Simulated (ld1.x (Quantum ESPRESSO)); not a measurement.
## Plane-wave convergence, PAW potential for caesium (Cs)

* Element: Cs (Z = 55)
* Generator: ld1.x (Quantum ESPRESSO) 7.5
* Type: PAW
* Functional: PBE
* Relativity: scalar-relativistic
* Frozen core: [Kr] 4d10
* Valence charge: 9
* Reference configuration: 5s2 5p6 5d0 6s1 6p0
* Partial waves: 5s (bound): rcut 2.85, rcutus 3.35 bohr; 6s (bound): rcut 2.85, rcutus 3.35 bohr; 5p (bound): rcut 3.20, rcutus 3.45 bohr; 6p (bound, empty): rcut 3.20, rcutus 3.45 bohr; 5d (bound, empty): rcut 3.20, rcutus 4.30 bohr; 5d channel at 1.95 Ry: rcut 3.20, rcutus 4.30 bohr
* Local potential: all-electron potential smoothed inside 4.25 bohr (lloc = -1)
* Core correction: a·sin(br)/r model core, default radius (ld1.x builds one for every PAW set, though the input has nlcc=.false.)
* Augmentation charge: BESSEL, radius 2.70 bohr

The pseudo-atom Hamiltonian at the reference potential is diagonalised in spherical Bessel functions j_l(qr) that vanish at 20 bohr, with q² up to the cutoff. All-electron valence levels (Ry): 5s -1.9647, 6s -0.1533, 5p -0.9935, 6p -0.0543, 5d -0.0282.

Question: How do the lowest levels (Ry) of each channel move with the cutoff, and are there ghosts?

Answer:

| cutoff (Ry) | s #1 | s #2 | p #1 | p #2 | d #1 | f #1 | f #2 | Σ f·Δε (mRy) |
| --- | --- | --- | --- | --- | --- | --- | --- | --- |
| 8 | -1.9647 | -0.1532 | -0.9934 | -0.0508 | -0.0280 | 0.0752 | 0.1911 | 1.9 |
| 10 | -1.9647 | -0.1536 | -0.9934 | -0.0533 | -0.0280 | 0.0752 | 0.1911 | 1.0 |
| 12 | -1.9647 | -0.1536 | -0.9935 | -0.0537 | -0.0280 | 0.0752 | 0.1911 | 0.3 |
| 15 | -1.9647 | -0.1537 | -0.9936 | -0.0538 | -0.0280 | 0.0752 | 0.1911 | 0.2 |
| 400 | -1.9647 | -0.1537 | -0.9936 | -0.0538 | -0.0280 | 0.0752 | 0.1911 | 0.0 |

Result: no extra level below or beside the all-electron valence levels (s, p, d, f tested); 10 mRy is reached at 8 Ry and 1 mRy at 10 Ry.

Test run stopped at test 4 of 7 (negative rho).

Time and hardware: the run behind this took 1.6 s of wall time on one thread (processor not recorded).
